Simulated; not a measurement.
Method: B3LYP-D3(BJ)/def2-TZVP. No frequencies were computed at this level; a stability line speaks of the orbitals, not of the geometry.

Input:
```yaml
crystal:
  periodic: [false, false, false]
  atoms:
    - { symbol: C, position_ang: [-1.245435, -0.037246, 0.107746] }
    - { symbol: C, position_ang: [0.071837, 0.517132, 0.011457] }
    - { symbol: C, position_ang: [1.188906, -0.370379, -0.116649] }
    - { symbol: O, position_ang: [0.243972, 1.757035, 0.038412] }
    - { symbol: H, position_ang: [-2.085253, 0.62537, 0.206978] }
    - { symbol: H, position_ang: [-1.413064, -1.097652, 0.081178] }
    - { symbol: H, position_ang: [1.060877, -1.436301, -0.138638] }
    - { symbol: H, position_ang: [2.178159, 0.042041, -0.190483] }
basis:
  gaussian: { orbitals: def2-tzvp }
hamiltonian:
  xc: b3lyp
  dispersion: d3bj
relax:
  max_steps: 150
magnetization:
  spin_polarized: true
  initial_magnetization: 2
```

Output:

```
Functional definition: B3LYP
867 factors; their error is unknown
mean field evaluation 1: about -5216.5456 eV, gradient 3.6e1 eV
mean field evaluation 2: about -5215.2390 eV, gradient 4.1e1 eV
mean field evaluation 4: about -5222.2683 eV, gradient 2.9e0 eV
mean field evaluation 8: about -5222.2944 eV, gradient 3.4e-1 eV
mean field evaluation 16: about -5222.2949 eV, gradient 4.7e-5 eV
mean field -5222.29485253 eV, -191.9157960319 hartree, gradient 1.5e-5 eV, S^2 2.026437; 2 other end points of the search recorded, 0 dependent functions left out
reference -5222.29508783 eV, -191.9158046791 hartree; 16, 14 occupied and 132, 134 virtual orbitals, 867 factors
relax step   1: F+E_penalty+E_count = -5222.51747401 eV  Δ(F+E_penalty+E_count) = +0.000e0 eV  max|allowed force component| = 7.290e-1 eV/Å  Δτ_max = 0.0000 Å  (55 SCF iters, accepted)
these checks for a lower state are left out or cut short: starts, cluster_reference, orbital_swaps, neighbouring_geometries, increment
867 factors; their error is unknown
mean field -5222.30777470 eV, -191.9162709128 hartree, gradient 1.7e-5 eV, S^2 2.027095; 0 other end points of the search recorded, 0 dependent functions left out
reference -5222.30801032 eV, -191.9162795719 hartree; 16, 14 occupied and 132, 134 virtual orbitals, 867 factors
relax step   2: F+E_penalty+E_count = -5222.52963589 eV  Δ(F+E_penalty+E_count) = -1.216e-2 eV  max|allowed force component| = 3.992e-1 eV/Å  Δτ_max = 0.0266 Å  (42 SCF iters, accepted)
these checks for a lower state are left out or cut short: starts, cluster_reference, orbital_swaps, neighbouring_geometries, increment
867 factors; their error is unknown
mean field evaluation 32: about -5222.3206 eV, gradient 9.4e-1 eV
mean field -5222.31120250 eV, -191.9163968823 hartree, gradient 1.5e-5 eV, S^2 2.027667; 0 other end points of the search recorded, 0 dependent functions left out
reference -5222.31143809 eV, -191.9164055400 hartree; 16, 14 occupied and 132, 134 virtual orbitals, 867 factors
relax step   3: F+E_penalty+E_count = -5222.53267693 eV  Δ(F+E_penalty+E_count) = -3.041e-3 eV  max|allowed force component| = 9.721e-2 eV/Å  Δτ_max = 0.0223 Å  (43 SCF iters, accepted)
these checks for a lower state are left out or cut short: starts, cluster_reference, orbital_swaps, neighbouring_geometries, increment
867 factors; their error is unknown
mean field -5222.31145539 eV, -191.9164061757 hartree, gradient 1.8e-5 eV, S^2 2.027737; 0 other end points of the search recorded, 0 dependent functions left out
reference -5222.31169083 eV, -191.9164148279 hartree; 16, 14 occupied and 132, 134 virtual orbitals, 867 factors
relax step   4: F+E_penalty+E_count = -5222.53295135 eV  Δ(F+E_penalty+E_count) = -2.744e-4 eV  max|allowed force component| = 2.457e-2 eV/Å  Δτ_max = 0.0051 Å  (43 SCF iters, accepted)
these checks for a lower state are left out or cut short: starts, cluster_reference, orbital_swaps, neighbouring_geometries, increment
867 factors; their error is unknown
mean field -5222.31146244 eV, -191.9164064350 hartree, gradient 2.1e-5 eV, S^2 2.027747; 0 other end points of the search recorded, 0 dependent functions left out
reference -5222.31169783 eV, -191.9164150853 hartree; 16, 14 occupied and 132, 134 virtual orbitals, 867 factors
relax step   5: F+E_penalty+E_count = -5222.53300021 eV  Δ(F+E_penalty+E_count) = -4.886e-5 eV  max|allowed force component| = 4.090e-3 eV/Å  Δτ_max = 0.0017 Å  (39 SCF iters, accepted)
867 factors; their error is unknown
mean field evaluation 64: about -5222.3220 eV, gradient 7.5e-1 eV
mean field -5222.31146244 eV, -191.9164064350 hartree, gradient 1.3e-5 eV, S^2 2.027747; 3 other end points of the search recorded, 0 dependent functions left out
reference -5222.31169783 eV, -191.9164150853 hartree; 16, 14 occupied and 132, 134 virtual orbitals, 867 factors
Total energy: -5222.53323560 eV, -191.9245564481 hartree
Atom 0 at    -1.262854    -0.036024     0.109088 Å, force     0.002621     0.000341    -0.000161 eV/Å
Atom 1 at     0.067351     0.484875     0.010813 Å, force    -0.000567    -0.004092    -0.000011 eV/Å
Atom 2 at     1.205914    -0.373876    -0.118252 Å, force    -0.002427     0.001049     0.000162 eV/Å
Atom 3 at     0.241370     1.737655     0.038794 Å, force     0.000565     0.004013     0.000119 eV/Å
Atom 4 at    -2.082793     0.660191     0.204995 Å, force    -0.000704    -0.000397    -0.000084 eV/Å
Atom 5 at    -1.465997    -1.098081     0.089953 Å, force    -0.000660    -0.000080     0.000125 eV/Å
Atom 6 at     1.111921    -1.450880    -0.146977 Å, force     0.000612    -0.000264    -0.000092 eV/Å
Atom 7 at     2.185087     0.076140    -0.188412 Å, force     0.000562    -0.000569    -0.000058 eV/Å
Dipole moment:    -0.080310    -0.578170    -0.012901 e Å
```

Cost: about 27 core-seconds (a rough figure).
